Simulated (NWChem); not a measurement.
# CH5BF2O; SMILES of its parts CO.FBF

```xyz
10

B     -0.0470     0.8283     0.4680
H      0.3852     1.2131     1.5390
F      0.6703     1.1739    -0.6396
F     -1.3891     0.8327     0.2782
C     -0.0660    -1.6412    -0.5501
O      0.2719    -0.8516     0.5935
H      0.5371    -1.3471    -1.4206
H     -1.1231    -1.4373    -0.7526
H      0.0713    -2.7046    -0.3125
H      1.2032    -0.9593     0.8279
```
Atoms are numbered in this order, from 1.

Level: PBE0/def2-SVP (NWChem), optimised geometry, unscaled harmonic frequencies. 

```tsv
frequency (cm⁻¹)	IR intensity (km/mol)
69	2.5
146	1.7
189	1.6
320	23.3
369	64.1
480	81.1
596	44.9
640	99.8
1007	232.9
1060	34.1
1070	6.5
1081	56.0
1159	98.3
1179	9.9
1315	272.8
1363	97.9
1450	1.6
1467	3.3
1486	14.9
2578	253.2
3081	20.2
3191	7.6
3225	0.1
3852	114.8
```

| Property | Value |
|---|---|
| zero-point energy | 46.3 kcal/mol |
| thermal correction to the enthalpy at 298.15 K (with zero-point energy) | 50.8 kcal/mol |
| heat capacity Cv | 20.4 cal/(mol K) |
| entropy at 298.15 K and 1 atm (symmetry number 1) | 78.4 cal/(mol K) |
| dipole moment | 4.90 D |

Rigid rotor and harmonic oscillator; modes under 100 cm⁻¹ make the entropy uncertain.
